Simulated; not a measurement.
Trial structure: [CF2(CH3)]+, start shape: T-shaped, trans F/F.

```xyz
7

C     -0.9901     0.0000     0.0000
F     -0.9901     0.0000     1.2774
F     -0.9901     0.0000    -1.2774
C      0.4697     0.0000     0.0000
H      0.8336     0.0000     1.0275
H      0.8336    -0.8898    -0.5137
H      0.8336     0.8898    -0.5137
```
Charge +1, spin multiplicity 1.

**Question.** What does the optimisation end at, by PBE-D3(BJ)/def2-TZVP, restricted?

**Answer.** After 9 energy evaluations the energy has fallen by 627.8 kJ/mol and the intended bonds are there, in a shape that is trigonal planar. The end point (Cs): probably a shallow saddle point (51i cm⁻¹; another run reaches a lower structure with the same bonds). The lowest imaginary mode moves mainly H7, H6, H5. The symmetry of the start probably held the run here.
Displaced along the imaginary mode, the structure relaxes by a further 0.15 kJ/mol and now the bonds are those of the previous point, in a shape that is trigonal planar (now against before: another conformation, F–C–C–H torsions 26/27/89/155° against 0/56/124/180°). The end point (Cs): minimum.

Final geometry:
```xyz
7

C     -0.7841     0.0119     0.0028
F     -1.4752    -0.2324     1.0339
F     -1.4707     0.2169    -1.0397
C      0.6580     0.0252     0.0090
H      1.0467     0.2708     1.0073
H      0.9743    -1.0218    -0.2149
H      1.0512     0.6589    -0.7983
```

Bonds are judged by distance (1.2 times the sum of covalent radii, 1.32 for bridging hydrogen, 1.5 where pieces are held stiffly; atoms across a flat four-ring of two O, N, S or halogen bridges, and doubly bridged s-block atoms, are not joined).
